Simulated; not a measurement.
Rg, configuration [Rn] 5f14 6d9.75 7s1.25 (fractional occupations, a model configuration).

Method: scalar-relativistic Kohn-Sham, BLYP, spin-polarised, spherical densities, point nucleus; open shells are filled with parallel spins first (spin-orbit coupling, left out, can overturn this in heavy ions); computed with a radial shooting solver on a logarithmic mesh with Libxc functionals.

Energy parts (eV):
total: -1249705.55
kinetic: 1671226.95
electron-nucleus: -3348255.06
Hartree: 445680.42
exchange-correlation: -18357.86

Orbitals (lengths in bohr, moments of r in powers of bohr; r(90%) holds 90 % of the orbital's charge):
orbital,occ.,eigenvalue (eV),<1/r>,<r^4>,r(90%)
1s up,1,-188965.2,187.6,6.430e-08,0.0189
1s down,1,-188965.2,187.6,6.430e-08,0.0189
2s up,1,-38304.97,44.09,7.884e-06,0.0659
2s down,1,-38304.96,44.09,7.884e-06,0.0659
2p up,3,-28727.77,30.99,9.646e-06,0.0692
2p down,3,-28727.75,30.99,9.646e-06,0.0692
3s up,1,-10226.01,15.64,0.0002819,0.161
3s down,1,-10226.00,15.64,0.0002819,0.161
3p up,3,-7673.805,12.12,0.0004214,0.178
3p down,3,-7673.796,12.12,0.0004214,0.178
3d up,5,-6141.968,10.92,0.0003395,0.169
3d down,5,-6141.957,10.92,0.0003395,0.169
4s up,1,-2898.648,6.815,0.005286,0.332
4s down,1,-2898.633,6.815,0.005286,0.332
4p up,3,-2075.164,5.501,0.008664,0.376
4p down,3,-2075.149,5.501,0.008663,0.376
4d up,5,-1492.260,4.923,0.01055,0.397
4d down,5,-1492.243,4.923,0.01055,0.397
4f up,7,-946.7880,4.565,0.009666,0.390
4f down,7,-946.7716,4.565,0.009665,0.390
5s up,1,-739.7693,3.215,0.07718,0.646
5s down,1,-739.7412,3.215,0.07718,0.646
5p up,3,-467.3434,2.612,0.1430,0.754
5p down,3,-467.3149,2.612,0.1430,0.754
5d up,5,-256.3152,2.227,0.2482,0.868
5d down,5,-256.2811,2.227,0.2481,0.868
5f up,7,-63.2106,1.778,0.6579,1.10
5f down,7,-63.1590,1.779,0.6560,1.10
6s up,1,-127.7597,1.447,1.398,1.33
6s down,1,-127.6770,1.447,1.396,1.33
6p up,3,-56.3591,1.096,3.813,1.71
6p down,3,-56.1923,1.098,3.787,1.71
6d up,5,-6.6121,0.7034,32.68,2.88
6d down,4.75,-6.2390,0.7056,33.15,2.88
7s up,1,-8.7564,0.4991,88.28,3.77
7s down,0.25,-8.2928,0.4965,92.47,3.81

The highest occupied level is 6d down at -6.239 eV. The density falls to 0.001 e/bohr^3 at r = 4.38 bohr. Spin moment in Bohr magnetons: 1. Summed over all electrons, <r^2> = 78.90 bohr^2, which gives a Langevin (diamagnetic) susceptibility term of -62.5 x 10^-6 cm^3/mol.

Timing: the calculation behind this needed 0.58 s on one thread (processor not recorded).
